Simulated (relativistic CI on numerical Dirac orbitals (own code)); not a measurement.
Calculated at this level of theory: Dirac-Coulomb-Breit CI, orbitals from a KLI potential per configuration, model QED, unscaled Slater integrals (own radial code, finite nucleus).

CI space (outside the closed core [Kr] 4d10 4f14): 5s2 5p6 5d5, 5s2 5p6 5d4 5f, 5s2 5p5 5d6, 5s2 5p6 5d4 6s, 5s2 5p6 5d4 5g, 5s2 5p5 5d5 5f, 5s 5p6 5d6, 5s2 5p6 5d3 5f 6s, 5s2 5p6 5d4 6p, 5s2 5p5 5d5 5g, 5s 5p6 5d5 5f, 5s2 5p6 5d3 6s 6p, 5s2 5p6 5d4 6d, 5s2 5p6 5d4 7s, 5s2 5p6 5d3 6s2, 5s2 5p6 5d2 5f 6s2, 5s2 5p6 5d2 5g 6s2, 5s2 5p5 5d3 5f 6s2, 5p6 5d7, 5p5 5d8, 5p5 5d7 5f. Double excitations out of closed p, d and f shells are left out; levels of such configurations are missing from the list, as are those of other unlisted configurations, and high levels can miss mixing partners. These lack a partner that the ground configuration has and come out too high: 5s2 5p5 5d5 5g.

At this charge energies of transitions that change n are usually good to better than 1 %, and those within a shell (Δn = 0) to a few per cent. Terms inside the open d or f shell come out 10 to 20 % too wide with unscaled integrals.

Outline of the computed level scheme of Db XXXIII. Lowest level of each configuration: 5s2 5p6 5d5 2D_5/2 at 0.000 eV; 5s2 5p5 5d6 4G°_11/2 at 166.182 eV; 5s2 5p6 5d4 5f 4G°_5/2 at 173.555 eV.

Some strong electric-dipole decays among the lowest 45 levels: 5s2 5p5 5d6 2P°_3/2 → 5s2 5p6 5d5 2D_5/2 (7.2e+10 s⁻¹); 5s2 5p5 5d6 4D°_7/2 → 5s2 5p6 5d5 2D_5/2 (3.7e+10 s⁻¹); 5s2 5p6 5d4 5f 4G°_5/2 → 5s2 5p6 5d5 2D_5/2 (3.2e+10 s⁻¹); 5s2 5p5 5d6 4D°_7/2 → 5s2 5p6 5d5 2D_5/2 (1.9e+10 s⁻¹); 5s2 5p5 5d6 4G°_11/2 → 5s2 5p6 5d5 2H_11/2 (4.6e+09 s⁻¹).

LS names give the leading component of a level, which can be under half, so a name can repeat, a term be missing and a line seem to break the LS rules.

Time and hardware: the calculation behind this took 27 s on one thread of Arm Neoverse N1. The host was shared with other jobs, which can slow a run.
